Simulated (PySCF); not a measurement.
Basis and Hamiltonian dependence of the excitation energy of Rn

Rn [Rn] (1S) → Rn [Xe] 4f14 5d10 6s1 6p6 7p1, s spin flipped. All values are computed (PySCF 2.14, energy differences of UHF-based or UKS calculations, no spin-orbit coupling). Values in eV.

```tsv
basis	Hamiltonian	functions	UHF	PBE	PBE0	MP2 (valence)
aug-cc-pVTZ-PP with ECP60MDF	ECP	55	26.626	24.226	25.057	n/a
def2-TZVPPD with the def2 core potential (60 electrons)	ECP	59	25.885	23.760	24.545	24.806
def2-QZVPPD with the def2 core potential (60 electrons)	ECP	91	25.797	23.751	24.525	24.739
aug-cc-pVQZ-PP with ECP60MDF	ECP	92	25.935	23.783	24.573	23.294
aug-cc-pVQZ-PP with one added diffuse shell each of s, p, d, f, g type with ECP60MDF	ECP	117	25.784	23.728	24.510	24.627
aug-cc-pVQZ-DK3	spin-free X2C	118	25.926	n/a	n/a	n/a
aug-cc-pwCVTZ-DK3 with one added diffuse shell each of s, d, f type	spin-free X2C	138	26.381	24.016	24.837	25.273
```

Frozen in the all-electron rows: valence: [Xe] 4f14 5d10; with a core potential, the same shells as far as they lie outside it.

At MP2 (valence), aug-cc-pVQZ-PP with ECP60MDF, aug-cc-pwCVTZ-DK3 with one added diffuse shell each of s, d, f type lie more than 0.3 eV from the median of the rows with comparable relativity.

In the upper determinant the s electron has its spin opposite to the other open shell, which mixes two multiplicities. The upper state lies above the first ionisation limit, where it may autoionise and the basis confines it. A Rydberg-like electron needs more diffuse functions than a valence basis has.
